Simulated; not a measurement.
Two isomers of C2H6AsN: A = `C1C[AsH]N1`, B = `CN1C[AsH]1`.

Program: an electronic-structure code. Geometries: PBE0-D4/def2-TZVP. ΔE: electronic, gas phase. CCSD(T)/CBS is the MP2 limit (def2-TZVPP, def2-QZVPP) plus CCSD(T) − MP2 in def2-TZVPP, frozen cores. DFT in def2-TZVPP. B3LYP here is the variant with VWN-RPA as its local correlation; programs differ in this. For As outer-core shells are correlated without core-valence functions, which leaves a few kJ/mol of doubt a bond. Scalar relativity is left out up to krypton.

(1) Which is lower in electronic energy at CCSD(T)/CBS, and by how much? (Estimate.)

(2) Give E(B) − E(A) in kcal/mol with B3LYP-D4, HF/def2-TZVPP, B3LYP, r2SCAN-D4, CCSD(T)/def2-TZVPP, MP2/def2-TZVPP, B2PLYP. (Estimate.)

Largest T1 diagnostic: 0.012.

## Answers

(1) The calculation gave: A, by 6.6 kcal/mol.

(2) Computed: B3LYP-D4 5.9, HF/def2-TZVPP 11.0, B3LYP 5.6, r2SCAN-D4 5.2, CCSD(T)/def2-TZVPP 7.2, MP2/def2-TZVPP 5.5, B2PLYP 5.8. None reverses the order clearly.

In def2-TZVPP, CCSD(T) changes the Hartree–Fock value by −3.9 kcal/mol (the triples alone add −1.2 kcal/mol) and MP2 changes it by −5.5 kcal/mol. From PBE to PBE0 (25 % exact exchange), in def2-TZVPP and without D4, E(B) − E(A) moves by +2.3 kcal/mol.

Wall times of runs on species here (10 atoms): PBE0-D4/def2-TZVPP single point (2 runs), 2 to 2.7 s each; CCSD(T)/def2-TZVPP single point (2 runs), 87 s to 2.1 min each. They ran on 4 threads of Arm Neoverse V1 or Arm Neoverse V2. The hosts were shared, so the times are rough. The program was a development build.
